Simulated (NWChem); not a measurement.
System meant: BH2OCl3; SMILES of its parts ClB(Cl)Cl.O

NWChem input:

```
start job
memory heap 200 mb stack 900 mb global 1100 mb
geometry units angstroms noautoz
  B      0.044505    -0.000289    -0.085719
  Cl    -0.858516    -1.525860     0.346725
  Cl     1.793110    -0.011861     0.301598
  Cl    -0.838317     1.536996     0.346912
  O     -0.064430     0.000516    -1.738494
  H     -0.587085     0.790909    -1.962959
  H     -0.597355    -0.782962    -1.963013
end
basis spherical
  B library def2-svp
  Cl library def2-svp
  O library def2-svp
  H library def2-svp
end
dft
  odft
  mult 2
  xc b3lyp
  iterations 150
  mulliken
end
task dft energy
```

End of the output:

```
 Summary of "ao basis" -> "" (spherical)
 ------------------------------------------------------------------------------
       Tag                 Description            Shells   Functions and Types
 ---------------- ------------------------------  ------  ---------------------
 B                          def2-svp                 6       14   3s2p1d
 Cl                         def2-svp                 8       18   4s3p1d
 O                          def2-svp                 6       14   3s2p1d
 H                          def2-svp                 3        5   2s1p

                                 NWChem DFT Module
                                 -----------------

 Summary of "ao basis" -> "ao basis" (spherical)
 ------------------------------------------------------------------------------
       Tag                 Description            Shells   Functions and Types
 ---------------- ------------------------------  ------  ---------------------
 B                          def2-svp                 6       14   3s2p1d
 Cl                         def2-svp                 8       18   4s3p1d
 O                          def2-svp                 6       14   3s2p1d
 H                          def2-svp                 3        5   2s1p

      Symmetry analysis of basis
      --------------------------

        a'         56
        a"         36

  number of electrons :                   66
  multiplicity        :                    2
 ------------------------------------------------------------------------
  no. of electrons and multiplicity not compatible                  66
 ------------------------------------------------------------------------
 ------------------------------------------------------------------------
  current input line :
    25: task dft energy
 ------------------------------------------------------------------------
 ------------------------------------------------------------------------
 There is an error in the input file
 ------------------------------------------------------------------------
 For more information see the NWChem manual at https://nwchemgit.github.io

0: no. of electrons and multiplicity not compatible:Received an Error in Communication
```

Question: What is wrong, and how is it mended?

Answer: The input was rejected before any calculation. Cause: the multiplicity doesn't fit the number of electrons (an even count wants an odd multiplicity, and the reverse). This input runs:
```
start job
memory heap 200 mb stack 900 mb global 1100 mb
geometry units angstroms noautoz
  B      0.044505    -0.000289    -0.085719
  Cl    -0.858516    -1.525860     0.346725
  Cl     1.793110    -0.011861     0.301598
  Cl    -0.838317     1.536996     0.346912
  O     -0.064430     0.000516    -1.738494
  H     -0.587085     0.790909    -1.962959
  H     -0.597355    -0.782962    -1.963013
end
basis spherical
  * library def2-svp
end
dft
  xc b3lyp
  iterations 150
  mulliken
end
task dft energy
```
It converges to -1481.54138 Ha (B3LYP/def2-SVP).
